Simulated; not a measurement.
Trial structure: [Cl2GeH]+ (intended: bonds Cl1–Ge2, Ge2–Cl3, Ge2–H4), positions of Cl1 and Ge2 exchanged.

```xyz
4

Cl     0.1498     0.0039     0.0078
Ge    -0.9261    -1.7316     0.0319
Cl    -0.9149     1.7383    -0.0147
H      1.6913    -0.0105    -0.0250
```
Charge +1, spin multiplicity 1.

Problem. Does this structure survive relaxation with PBE-D3(BJ)/def2-TZVP, restricted, and what comes out?

Solution. After 15 energy evaluations the energy has fallen by 75.8 kcal/mol and it rearranges. Against the start: No longer counted as bonds: Cl1–H4 (1.54 → 2.37 Å). Newly counted as bonds: Ge2–H4 (3.13 → 1.63 Å). The end point (Cs): minimum.

Final geometry:
```xyz
4

Cl     0.2557     0.7928    -0.0129
Ge    -0.2412    -1.4896     0.0215
Cl    -1.3885     1.9943    -0.0098
H      1.3741    -1.2974     0.0011
```

Another start of this set ends 72.1 kcal/mol lower at this level (bonds 2 Cl–Ge, 1 Cl–H; Cs). Bonds are judged by distance (1.2 times the sum of covalent radii, 1.32 for bridging hydrogen, 1.5 where pieces are held stiffly; atoms across a flat four-ring of two O, N, S or halogen bridges, and doubly bridged s-block atoms, are not joined).
